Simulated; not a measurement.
Results of a calculation; reference values are marked as such.
The ytterbium ion Yb+, 69 electrons, occupied as [Xe] 4f11 5d2 6s2 (not the ground configuration).

Code: a radial shooting solver on a logarithmic mesh with Libxc functionals. Model: Dirac Kohn-Sham, BLYP, spin-unpolarised, spherical densities, finite nucleus; open shells are shared between the two j in proportion to 2j + 1; Fermi nuclear charge, rms radius 5.3108 fm.

Energy parts (hartree):
| part | energy |
|---|---|
| total | -14073.7050 |
| kinetic | 15632.5007 |
| electron-nucleus | -34868.1068 |
| Hartree | 5455.7975 |
| exchange-correlation | -293.8963 |

Orbitals (lengths in bohr, moments of r in powers of bohr; <r^-3> diverges for s and p1/2):
| orbital | occ. | eigenvalue (hartree) | <r^-3> | <r^4> |
|---|---|---|---|---|
| 1s1/2 | 2 | -2248.635 | - | 7.559e-07 |
| 2s1/2 | 2 | -381.8052 | - | 0.0001157 |
| 2p1/2 | 2 | -364.2844 | - | 0.00007039 |
| 2p3/2 | 4 | -325.8032 | 13470 | 0.00009812 |
| 3s1/2 | 2 | -87.10786 | - | 0.004348 |
| 3p1/2 | 2 | -79.36359 | - | 0.003878 |
| 3p3/2 | 4 | -71.19998 | 2974 | 0.004963 |
| 3d3/2 | 4 | -57.99169 | 509.0 | 0.003447 |
| 3d5/2 | 6 | -56.20902 | 441.0 | 0.003718 |
| 4s1/2 | 2 | -18.15115 | - | 0.1037 |
| 4p1/2 | 2 | -15.01136 | - | 0.1149 |
| 4p3/2 | 4 | -13.14075 | 682.3 | 0.1470 |
| 4d3/2 | 4 | -7.96422 | 101.3 | 0.1956 |
| 4d5/2 | 6 | -7.61997 | 86.20 | 0.2116 |
| 4f5/2 | 4.71429 | -1.27178 | 14.65 | 0.7869 |
| 4f7/2 | 6.28571 | -1.21502 | 14.03 | 0.8419 |
| 5s1/2 | 2 | -2.81272 | - | 3.309 |
| 5p1/2 | 2 | -1.89852 | - | 5.216 |
| 5p3/2 | 4 | -1.62588 | 97.86 | 7.036 |
| 5d3/2 | 0.8 | -0.46370 | 7.000 | 42.85 |
| 5d5/2 | 1.2 | -0.44066 | 5.789 | 48.41 |
| 6s1/2 | 2 | -0.43950 | - | 176.2 |

The highest occupied level is 6s1/2 at -11.959 eV. The electron density at the nucleus is 1.027e+06 e/bohr^3.

The calculation behind this needed 0.16 s of wall time on one thread (processor not recorded).
